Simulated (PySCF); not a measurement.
A search over the determinants of AlAt

Unrestricted PBE0; basis Al def2-SVPD, At def2-SVPD with ECP60; scalar-relativistic core potentials; PySCF 2.14. Outer shells of the fragments: Al 3s2 3p1; At 5d10 6s2 6p5.

Followed along the bond (rough minima from three points):

```json
{"2Ms+1": "1", "unpaired": "none", "⟨S²⟩ at the start": "0.00", "R at minimum (Å)": "2.66", "Te (eV)": "0.00"}
{"2Ms+1": "3", "unpaired": "σ ↑, π ↑", "⟨S²⟩ at the start": "2.00", "R at minimum (Å)": "2.61", "Te (eV)": "2.47"}
```

Solutions found at the starting distance of 2.620 Å, counted from the lowest of them; the search is not exhaustive and high or unbound solutions are not listed, so other states can lie among these:

```csv
2Ms+1,unpaired,term,E (eV),⟨S²⟩,⟨Lz²⟩,μ (D)
1,none,¹Σ⁺,0.00,0.00,0.00,-1.52
3,"σ ↑, π ↑",³Π,2.46,2.00,1.00,-0.91
1,"σ ↑, π ↓",mixed,2.99,1.01,1.01,-0.44
3,π ↑↑,mixed,4.20,2.01,2.01,3.62
3,σ ↑↑,³Σ⁺,4.36,2.00,0.00,-1.38
3,π ↑↑,mixed,4.38,2.01,2.01,3.71
1,π ↑↓,mixed,4.40,1.01,2.02,3.72
3,"σ ↑, π ↑",³Π,5.83,2.01,1.01,0.14
1,π ↑↓,mixed,6.48,1.01,2.01,0.20
1,"σ ↑, π ↑↓↓",mixed,7.31,2.01,3.02,4.09
```

A term symbol is given only where ⟨S²⟩ and ⟨Lz²⟩ are close to those of a pure state; real π, δ and φ orbitals otherwise mix terms. A positive dipole means Al(−)At(+).

These are scalar-relativistic numbers at best; spin–orbit coupling would shift them, the dissociation energy most. Counting both spins, an empty level lies below a filled one in some of these solutions, because spin and occupation are held.

The PySCF run behind this (2 atoms in its input) took 8.8 s on one thread of Arm Neoverse V2. The host was shared with other jobs.
